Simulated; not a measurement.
Reactions of FH₅SSi₂, SMILES `F[SiH2]S[SiH3]`.

Calculated with an electronic-structure code (gas phase, PBE0-D4/def2-TZVP geometries, no zero-point term in ΔE). CBS: MP2 limit from def2 TZ/QZ plus the TZ coupled-cluster correction, frozen cores. Small cases extrapolate CCSD(T) itself. DFT in def2-TZVPP. Open shells (•) are unrestricted, without spin–orbit coupling. Spin–orbit coupling would lower the free atoms: a little for F, S, Si. Each species was taken in one conformer, which may not be the lowest.

```tsv
reaction	CCSD(T)/CBS(def2) (kJ/mol)
`F[SiH2]S[SiH3]` + `NCF` → `FCN[SiH2]F` + `[SiH3]S`	8
`F[SiH2]S[SiH3]` + `N[Si](F)(Cl)Cl` → `F[SiH2]N[Si](F)(Cl)Cl` + `[SiH3]S`	-2
`F[SiH2]S[SiH3]` + HCl → `[SiH3]S[SiH2]Cl` + H–F	35
`F[SiH2]S[SiH3]` → F• + 5 H• + S• + 2 Si•	?
`F[SiH2]S[SiH3]` → `[SiH3][S]`• + `F[SiH2]`•	409
`F[SiH2]S[SiH3]` + `C1=NCC1` → `F[SiH2]C1C=NC1` + `[SiH3]S`	?
`F[SiH2]S[SiH3]` + `BO` → `BO[SiH2]S[SiH3]` + H–F	43
`F[SiH2]S[SiH3]` + NH₃ → `N[SiH2]S[SiH3]` + H–F	?
`F[SiH2]S[SiH3]` → `[SiH3]S` + `F[SiH]`	275
`F[SiH2]S[SiH3]` → `F[SiH2][S]`• + `[SiH3]`•	384
```

Question: Fill in the missing values. (An estimate is asked.)

Answer: The calculation gave: `F[SiH2]S[SiH3]` → F• + 5 H• + S• + 2 Si•: +2907.1 kJ/mol; `F[SiH2]S[SiH3]` + `C1=NCC1` → `F[SiH2]C1C=NC1` + `[SiH3]S`: +67.6 kJ/mol; `F[SiH2]S[SiH3]` + NH₃ → `N[SiH2]S[SiH3]` + H–F: +81.0 kJ/mol.

Largest T1 diagnostic: 0.015, for `F[SiH]`.

Extrapolated directly: `F[SiH2]S[SiH3]` → F• + 5 H• + S• + 2 Si•; `F[SiH2]S[SiH3]` → `[SiH3][S]`• + `F[SiH2]`•.

Wall-clock times of runs on species here (2 to 12 atoms): PBE0-D4/def2-TZVPP single point (20 runs), 0.15 to 13 s each on 2 to 4 threads; PBE0-D4/def2-TZVP vibrational analysis (15 runs), 1.2 s to 8.5 min each on 2 to 4 threads, plus one NVIDIA H100 GPU for one of the runs. They ran on various AMD EPYC and Arm Neoverse processors (where recorded). Some hosts and some GPUs were shared with other jobs. The program was a development build.
